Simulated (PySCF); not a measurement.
Ranking problems on computed properties.

Species are written as SMILES; each is one conformer at its optimised geometry, gas phase, non-relativistic unless stated. Electronic properties by PySCF.

The conformers computed, where there is a choice (atom-mapped SMILES and torsion angles):
- `[CH3:1][CH2:2][P:3]([CH3:4])[c:5]1[cH:6][cH:7][n:8][cH:9][cH:10]1`: C1–C2–P3–C4 -73°, C2–P3–C5–C6 164°
- `[CH:1]#[C:2][P@@:3]1(=[NH:4])[CH2:5][C@@H:6]([CH3:7])[C@@H:8]1[CH:9]=[CH2:10]`: C6–C8–C9–C10 120°
- `[CH3:1][CH2:2][O:3][CH2:4][C@@H:5]([CH3:6])[S:7](=[O:8])(=[O:9])[O-:10]`: C1–C2–O3–C4 87°, C2–O3–C4–C5 78°, O3–C4–C5–C6 138°, C4–C5–S7–O8 -170°
- `[cH:1]1[cH:2][cH:3][c:4](-[c:5]2[cH:6][s:7][cH:8][p:9]2)[cH:10][cH:11]1`: C3–C4–C5–C6 -29°
- `[CH3:1][CH2:2][c:3]1[cH:4][n:5]([CH:6]2[CH2:7][CH2:8]2)[cH:9][p:10]1`: C1–C2–C3–C4 99°, C4–N5–C6–C7 -127°
- `[CH3:1][O:2][CH2:3][CH2:4][P:5]([CH3:6])[CH:7]([CH3:8])[CH3:9]`: C1–O2–C3–C4 171°, O2–C3–C4–P5 -41°, C3–C4–P5–C6 99°, C4–P5–C7–C8 -159°
- `[CH2:1]=[CH:2][O:3][SiH2:4][CH2:5][CH2:6][CH3:7]`: C1–C2–O3–Si4 0°, C2–O3–Si4–C5 180°, O3–Si4–C5–C6 -178°, Si4–C5–C6–C7 -179°
- `[cH:1]1[cH:2][cH:3][c:4](-[c:5]2[cH:6][p:7][cH:8][s:9]2)[cH:10][cH:11]1`: C3–C4–C5–C6 25°
- `[CH3:1][C:2]([CH3:3])([CH3:4])[c:5]1[n:6][cH:7][cH:8][cH:9][p:10]1`: C1–C2–C5–N6 16°
- `[CH3:1][c:2]1[cH:3][p:4][cH:5][n:6]1[CH:7]1[CH2:8][CH2:9][CH2:10]1`: C5–N6–C7–C8 18°
- `[CH3:1][c:2]1[cH:3][cH:4][p:5][c:6]([N:7]([CH3:8])[CH3:9])[cH:10]1`: P5–C6–N7–C8 -1°

The conformers of `COCCPCC(C)C` aren't listed.

Question: Rank by smallest rotational constant, highest first (GFN2-xTB).
A. `C(OCC)[C@H](S([O-])(=O)=O)C`
B. `[CH]1CC1` [radical]
C. `C#C[P@@]1(=N)C[C@@H](C)[C@@H]1C=C`
D. `c1ccc(-c2cscp2)cc1`
E. `CCP(C)C1=CC=NC=C1`
F. `[CH2]C=C` [radical]

Answer: B (13.357 GHz), F (8.875 GHz), C (0.759 GHz), A (0.691 GHz), E (0.576 GHz), D (0.418 GHz).

Question: Rank by dipole moment, lowest first (PBE0/pcSseg-1 at GFN2-xTB geometries).
A. `CCc1cn(C2CC2)cp1`
B. `C1=CC=C(C2=CP=CS2)C=C1`
C. `C=CO[SiH2]CCC`
D. `CCP(C)c1ccncc1`
E. `c1ccc(-c2cscp2)cc1`
F. `COCCP(C)C(C)C`

Answer: C (0.58 D), E (1.12 D), F (1.54 D), B (1.73 D), D (2.76 D), A (3.77 D).

Give the two extremes of that set in atomic units.

`C=CO[SiH2]CCC`: 0.23 au; `CCc1cn(C2CC2)cp1`: 1.48 au.

Question: Rank by HOMO energy, lowest first (PBE0/pcSseg-1 at GFN2-xTB geometries).
A. `COCCP(C)C(C)C`
B. `C#C[P@@]1(=N)C[C@@H](C)[C@@H]1C=C`
C. `CC1=CC(N(C)C)=PC=C1`
D. `COCCPCC(C)C`
E. `CC(C)(C)C1=NC=CC=P1`
F. `C1(n2c(C)cpc2)CCC1`
G. `CCP(C)c1ccncc1`

Answer: E (-6.83 eV), G (-6.73 eV), B (-6.60 eV), D (-6.45 eV), A (-6.15 eV), F (-5.95 eV), C (-5.57 eV).

Question: Rank by HOMO–LUMO gap, highest first (PBE0/pcSseg-1 at GFN2-xTB geometries).
A. `Cc1ccpc(N(C)C)c1`
B. `C=CO[SiH2]CCC`
C. `COCCP(C)C(C)C`
D. `CCP(C)c1ccncc1`
E. `CC(C)(C)C1=NC=CC=P1`

Answer: B (7.71 eV), C (7.51 eV), D (5.84 eV), E (5.05 eV), A (4.69 eV).

Timing: 14 timed runs behind this (inputs of 8 to 26 atoms) needed 18 s to 3.7 min of wall time each (median 92 s), on one thread of various Arm Neoverse and Intel Xeon processors (where recorded). Some hosts were shared, so the times are rough.
